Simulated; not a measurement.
Isolated molecules relaxed with PBE0-D4/def2-TZVP; ΔE leaves out vibrations. CCSD(T)/CBS adds triple-zeta CCSD(T) − MP2 to the extrapolated MP2 energy (def2 sets, frozen cores). DFT in def2-TZVPP. B3LYP here is the variant with VWN-RPA as its local correlation; programs differ in this. Elements past krypton have def2 core potentials. For Se, Te outer-core shells are correlated without core-valence functions, which leaves a few kJ/mol of doubt a bond. Scalar relativity is left out up to krypton. Each species was taken in one conformer, which may not be the lowest.

Reaction (substitution at a C–C bond): `C=CC#C[SeH]` + `[SiH3][TeH]` → `C=C[Te][SiH3]` + `C#C[SeH]`

CCSD(T)/CBS gives +27.6 kJ/mol.

Question: Another level gave +29.8 kJ/mol. Which?
A. ωB97M-V/def2-TZVPP
B. SCS-MP2/def2-TZVPP
C. r2SCAN-D4/def2-TZVPP
D. B3LYP-D4/def2-TZVPP

Answer: B. SCS-MP2/def2-TZVPP 29.8, r2SCAN-D4 45.7, ωB97M-V 33.8, B3LYP-D4 40.5 kJ/mol.

Largest T1 diagnostic among the species: 0.011.

In def2-TZVPP, CCSD(T) changes the Hartree–Fock value by −12.1 kJ/mol (the triples alone add −1.4 kJ/mol) and MP2 changes it by −13.6 kJ/mol. The D4 term adds −5.6 kJ/mol with B3LYP and −2.9 kJ/mol with PBE0; it sums over pairs of atoms, weighted by their polarisabilities, and B3LYP, whose exchange is more repulsive, gets the larger term.

CCSD(T)/CBS has its own doubt, a few kJ/mol and more with outer-core shells, so smaller differences from it don't rank the levels.

Wall times of runs on species here (5 to 10 atoms): PBE0-D4/def2-TZVPP single point (4 runs), 1.5 to 2.6 s each; r2SCAN-D4/def2-TZVPP single point (4 runs), 2.1 to 4.6 s each; PBE0-D4/def2-TZVP relaxation (4 runs), 9 to 43 s each; PBE0-D4/def2-TZVP vibrational analysis (3 runs), 39 to 80 s each. They ran on 2 to 4 threads of AMD EPYC 7B13 or Arm Neoverse V2 (where recorded). Some hosts were shared with other jobs. The program was a development build.
